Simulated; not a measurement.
Species: Am45+. Configuration: [Kr] 4d10 4f4. All-electron calculation, scalar-relativistic Kohn-Sham, PBEsol, spin-polarised, spherical densities, finite nucleus; open shells are filled with parallel spins first (spin-orbit coupling, left out, can overturn this in heavy ions); Fermi nuclear charge, rms radius 5.9048 fm. Program: a radial shooting solver on a logarithmic mesh with Libxc functionals.

Unscreened Slater integrals over Kohn-Sham orbitals (eV). They are taken over the spin-up orbitals.

integral,value
"F0(4f,4f)",85.013
"F2(4f,4f)",45.585
"F4(4f,4f)",29.896
"F6(4f,4f)",21.923
"F0(4f,4d)",80.734
"F2(4f,4d)",40.214
"F4(4f,4d)",26.109
"G1(4f,4d)",40.780
"G3(4f,4d)",28.311
"G5(4f,4d)",20.856
"F0(4f,4p)",80.977
"F2(4f,4p)",40.863
"G2(4f,4p)",32.188
"G4(4f,4p)",23.705
"F0(4f,4s)",83.802
"G3(4f,4s)",29.853
"F0(4d,4d)",78.431
"F2(4d,4d)",39.940
"F4(4d,4d)",27.175
"F0(4d,4p)",78.556
"F2(4d,4p)",40.208
"G1(4d,4p)",50.150
"G3(4d,4p)",32.065
"F0(4d,4s)",80.879
"G2(4d,4s)",40.289
"F0(4p,4p)",78.898
"F2(4p,4p)",41.027
"F0(4p,4s)",81.189
"G1(4p,4s)",54.217
"F0(4s,4s)",83.808

Derived for the open shells (J is the average intra-shell exchange parameter used in DFT+U). 4f: F4/F2 = 0.656, F6/F2 = 0.481, J = (286 F2 + 195 F4 + 250 F6)/6435 = 3.784 eV.

The calculation behind this took 0.19 s on one thread (processor not recorded).
